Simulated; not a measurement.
Series [M(CO)6]n isoelectronic: PBE0-D4/def2-SVP single points on relaxed structures, gas phase. Core potentials for Mo, W, no spin–orbit coupling. Binding counts from free atoms in the multiplicity of their measured ground term, without zero-point energy. Singlets are spin-restricted. Names give formal oxidation states. A dash marks a value that wasn't run or was left out as unsound. The structures are stationary points that may keep the symmetry of their start. Remarks come from the PBE and PBE0 runs and from stability tests at other levels; not every state was tested.

```
         species  atoms    state            geometry  HOMO (eV)  LUMO (eV)  gap (eV)  binding per atom (eV)  point group (within 0.1 Å)                        remarks
  W(CO)6 (WC6O6)     13  singlet  r2SCAN-D4/def2-SVP      -7.19      -1.99      5.20                      –                          Oh                              –
Mo(CO)6 (MoC6O6)     13  singlet     PBE-D4/def2-SVP      -7.33      -1.94      5.38                   6.03                          Oh                              –
Cr(CO)6 (CrC6O6)     13  singlet     PBE-D4/def2-SVP      -7.48      -1.44      6.04                   5.80                          Oh  restricted SCF unstable in HF
```

The gap (eV) runs from 5.20 (W(CO)6) to 6.04 (Cr(CO)6).

Run times: 9 of the runs behind this (inputs of 13 atoms) took 5.5 to 29 s of wall time each (median 13 s), on 4 threads of various Arm Neoverse and Intel Xeon processors. Of these: PBE0-D4/def2-SVP single point (3 runs), 5.5 to 6.5 s each; r2SCAN-D4/def2-SVP relaxation, 12 s; PBE-D4/def2-SVP relaxation (2 runs), 13 to 14 s each. This isn't a like-for-like benchmark. The hosts were shared, and the program was a development build.
